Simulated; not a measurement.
The input for the NH molecule, run as a closed-shell singlet (its ground state is a triplet):
Input:
```yaml
crystal:
  periodic: [false, false, false]
  atoms:
    - {symbol: N, position_ang: [-0.00000000, -0.00000000, -0.12795744]}
    - {symbol: H, position_ang: [0.00000000, 0.00000000, 0.89570205]}
basis:
  gaussian:
    orbitals: cc-pVTZ
hamiltonian:
  xc: {name: B2PLYP}
```

Question: Give the total energy at the level B2PLYP/cc-pVTZ run with an electronic-structure code.

Answer: -55.1171 Eh

Question: Predict the number of basis functions from B2PLYP/cc-pVTZ.

Answer: 44

Question: Give the frozen-core MP2 correlation energy on the B2PLYP/cc-pVTZ orbitals, before the functional scales it by 0.27.

Answer: -0.1902 Eh
